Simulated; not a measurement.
Results of a calculation; reference values are marked as such.
All-electron atom: No XIII in [Xe] 4f14 5d10 5f11 6s1 (not the ground configuration).

Code: a radial shooting solver on a logarithmic mesh with Libxc functionals. Model: non-relativistic Kohn-Sham, PBE, spin-polarised, spherical densities, point nucleus; open shells are filled with parallel spins first (spin-orbit coupling, left out, can overturn this in heavy ions); relativity is left out, which matters for an element this heavy.

Energy parts (hartree):
| part | energy |
|---|---|
| total | -32752.8975 |
| kinetic | 32747.3702 |
| electron-nucleus | -77076.7247 |
| Hartree | 12085.7473 |
| exchange-correlation | -509.2903 |

Orbitals (lengths in bohr, moments of r in powers of bohr):
orbital  occ.  eigenvalue (hartree)      <r>      <r^2>
1s up       1             -4581.361  0.01481  0.0002931
1s down     1             -4581.358  0.01481  0.0002931
2s up       1             -817.2222  0.06176   0.004465
2s down     1             -817.2180  0.06176   0.004465
2p up       3             -793.6751  0.05201   0.003269
2p down     3             -793.6719  0.05201   0.003269
3s up       1             -218.1786   0.1525    0.02648
3s down     1             -218.1477   0.1525    0.02648
3p up       3             -206.3862   0.1443    0.02403
3p down     3             -206.3575   0.1443    0.02403
3d up       5             -184.3463   0.1245    0.01800
3d down     5             -184.3246   0.1245    0.01800
4s up       1             -63.13992   0.3195     0.1146
4s down     1             -63.12591   0.3194     0.1146
4p up       3             -57.49197   0.3172     0.1138
4p down     3             -57.47719   0.3172     0.1138
4d up       5             -46.90672   0.3099     0.1100
4d down     5             -46.88976   0.3098     0.1100
4f up       7             -32.08091   0.2903    0.09734
4f down     7             -32.05606   0.2902    0.09729
5s up       1             -19.38401   0.6390     0.4553
5s down     1             -19.29316   0.6383     0.4544
5p up       3             -17.03887   0.6588     0.4859
5p down     3             -16.94549   0.6580     0.4847
5d up       5             -12.83898   0.7083     0.5667
5d down     5             -12.73985   0.7071     0.5648
6s up       1              -7.83446    1.269      1.779
6s down     0              -7.72225    1.274      1.793
5f up       7              -7.67509   0.8456     0.8233
5f down     4              -7.56551   0.8441     0.8210

The highest occupied level is 5f down at -205.87 eV. The configuration is held as typed, so some empty levels lie below it. The density falls to 0.001 e/bohr^3 at r = 2.33 bohr.

The run behind this took 0.21 s of wall time on one thread (processor not recorded).
